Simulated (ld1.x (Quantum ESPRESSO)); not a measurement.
Plane-wave convergence, TM semilocal potential for iron (Fe)

| Quantity | Value |
| --- | --- |
| Element | Fe |
| Generator | ld1.x (Quantum ESPRESSO) 7.5 |
| Type | norm-conserving Troullier–Martins (semilocal form) |
| Functional | PBE |
| Relativity | scalar-relativistic |
| Frozen core | [Ne] |
| Valence charge | 16 |
| Reference configuration | 3s2 3p6 3d6 4s1.5 4p0.5 |
| Partial waves | 3s (bound): rc 1.20 bohr; 3d (bound): rc 1.55 bohr; 3p (bound): rc 1.20 bohr |
| Local potential | the p channel |
| Core correction | none |

Occupied shells without a wave of their own: 4p, 4s. They enter only through the test configuration that unscreens the potential.

The pseudo-atom Hamiltonian at the reference potential is diagonalised in spherical Bessel functions j_l(qr) that vanish at 20 bohr, with q² up to the cutoff. All-electron valence levels (Ry): 3s -6.9771, 4s -0.4309, 3d -0.6165, 3p -4.4802, 4p -0.1289.

Task: How do the lowest levels (Ry) of each channel move with the cutoff, and are there ghosts?

Result:

```
cutoff (Ry)     s #1     s #2     s #3     d #1     p #1     p #2    p #3  Σ f·Δε (mRy)
          8  -6.2916  -0.3540  -0.0113   0.0080  -1.6482  -0.0407  0.0575       22334.5
         15  -6.8383  -0.4427  -0.0202   0.0077  -3.0075  -0.0779  0.0400       12932.2
         30  -6.8894  -0.4702  -0.0229   0.0060  -4.1840  -0.1163  0.0295        5700.5
         45  -6.9515  -0.4713  -0.0230  -0.1779  -4.4412  -0.1278  0.0272        2922.1
         70  -6.9731  -0.4739  -0.0232  -0.5694  -4.4793  -0.1302  0.0267         296.5
        100  -6.9751  -0.4741  -0.0233  -0.6153  -4.4798  -0.1303  0.0267          13.5
        160  -6.9770  -0.4742  -0.0233  -0.6163  -4.4802  -0.1303  0.0267           1.2
        230  -6.9771  -0.4742  -0.0233  -0.6165  -4.4802  -0.1303  0.0267           0.1
        400  -6.9771  -0.4742  -0.0233  -0.6165  -4.4802  -0.1303  0.0267           0.0
```

Result: no extra level below or beside the all-electron valence levels (s, d, p tested); the semilocal form is local in each channel, so this says nothing of the separable form that plane-wave codes build from it; 10 mRy is reached at 110 Ry and 1 mRy at 180 Ry.

The potential misses its own reference levels by up to 0.6 eV. Its largest configuration-test error is -1453 meV.

The calculation behind this took 1.4 s (wall time) on one thread (processor not recorded).
